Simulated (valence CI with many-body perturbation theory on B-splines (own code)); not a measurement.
**Og¹⁵⁺: what the settings do**

Calculated by relativistic CI+MBPT: three valence electrons over a frozen Dirac-Fock core [Rn] 5f14, radial functions for each j: 6 s, 6 p, 5 d, 5 f, 1 g, with the one-electron correlation potential Σ1, the two-electron term Σ2, the three-electron term Σ3, Breit, model QED; selected CI, second order for the rest, scaled by the run's own slope (own B-spline code, finite nucleus).

No measured spectrum was set against this ion. As an estimate, terms of the open shell hold to 2 to 4 % of their energy, and close levels can change places. Only levels of the ground parity were solved; by the run's estimate the other parity begins above the list, which can be wrong where configurations are misplaced. The start configuration was taken from a lighter ion of the sequence.

The reference run has the lowest level (6d3/2^3) J=3/2 and an ionisation energy of 274.022 eV. Its largest variational space holds 3150 state functions.

Levels are named by their leading jj configuration (3d3/2^4 stands for four electrons in 3d with j = 3/2), which in mixed levels can hold well under half, so a name can repeat and another be missing. Letters in brackets count levels of one name in rising energy.

Changed runs:
A. box radius (bohr) 12.038 → 5.44; shift of the energy in Σ1 (hartree) 0 → -2.7
B. core polarisation of operators on → off; highest l with Σ1, explicit Σ2 and valence Breit (higher l get mean screening factors) 3 → 2
C. size limit of the variational space 10000 → 1500; second order for the rest on → off
D. start configuration 6d3 → 7d3 (bad on purpose)

Excitation energies of the reference run in cm⁻¹, and shifts in cm⁻¹:

```
                    Level  Reference       A       B        C
(6d3/2^2 6d5/2) J=5/2 [a]      65576    +226     -17      +10
    (6d3/2^2 6d5/2) J=3/2      72210    +210     +29     +8.2
    (6d3/2^2 6d5/2) J=7/2      78384    +216     +98     +7.5
    (6d3/2^2 6d5/2) J=1/2      78396    +203     +70      -10
    (6d3/2^2 6d5/2) J=9/2      79186    +209    +123     -2.3
(6d3/2^2 6d5/2) J=5/2 [b]     105876    +196    +240      +24
(6d3/2 6d5/2^2) J=7/2 [a]     142596    +432     +86     -1.6
    (6d3/2 6d5/2^2) J=9/2     148645    +434    +110     -4.7
(6d3/2 6d5/2^2) J=3/2 [a]     153258    +417    +220     +4.5
    (6d3/2 6d5/2^2) J=1/2     155484    +406    +186      -10
(6d3/2 6d5/2^2) J=5/2 [a]     158582    +407    +180      +27
   (6d3/2 6d5/2^2) J=11/2     160555    +419    +237     -9.2
   Ionisation energy (eV)    274.022  -0.651  -0.019  -0.0013
```

Run D: It gave no result: the start configuration must fill the lowest shells above the core. The program said: "7d is not the lowest shell of its kind above the core".

Run times: 4 of the runs behind this took 40 to 67 s of wall time each, on one thread of Intel Xeon Platinum 8488C (Sapphire Rapids). The hosts were shared with other jobs, which can slow a run.
